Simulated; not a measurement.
Calculated with an electronic-structure code (gas phase, PBE0-D4/def2-TZVP geometries, no zero-point term in ΔE). CCSD(T)/CBS adds triple-zeta CCSD(T) − MP2 to the extrapolated MP2 energy (def2 sets, frozen cores). DFT in def2-TZVPP. For Ga outer-core shells are correlated without core-valence functions, which leaves a few kJ/mol of doubt a bond. Scalar relativity is left out up to krypton.

Reaction (redistribution): `[BH2][GaH][F]` + `C[CH](F)[ZnH]` → `B[CH](C)[ZnH]` + `[F][GaH][F]`

```json
{"level": "ωB97X-V", "ΔE (kJ/mol)": "-238.9"}
{"level": "SCS-MP2/def2-QZVPP", "ΔE (kJ/mol)": "-262.6"}
```

**Question.** What does CCSD(T)/CBS give? (An estimate is asked.)

**Answer.** Computed: -251.9 kJ/mol. The listed levels differ from it by 13.0, -10.7 kJ/mol.

Largest T1 diagnostic among the species: 0.015.

The D4 term adds −4.3 kJ/mol with B3LYP and −2.3 kJ/mol with PBE0; it sums over pairs of atoms, weighted by their polarisabilities, and B3LYP, whose exchange is more repulsive, gets the larger term. In def2-TZVPP, CCSD(T) changes the Hartree–Fock value by −25.9 kJ/mol (the triples alone add −5.9 kJ/mol) and MP2 by −45.1 kJ/mol.

B3LYP here is the variant with VWN-RPA as its local correlation; programs differ in this.

Wall-clock times of runs on species here (4 to 11 atoms): PBE0-D4/def2-TZVPP single point (4 runs), 0.65 to 3.4 s each on 2 to 4 threads; CCSD(T)/def2-QZVPP single point, 33 s on 4 threads. They ran on AMD EPYC 7R43 or Arm Neoverse V2. The hosts were shared, so the times are rough. The program was a development build.
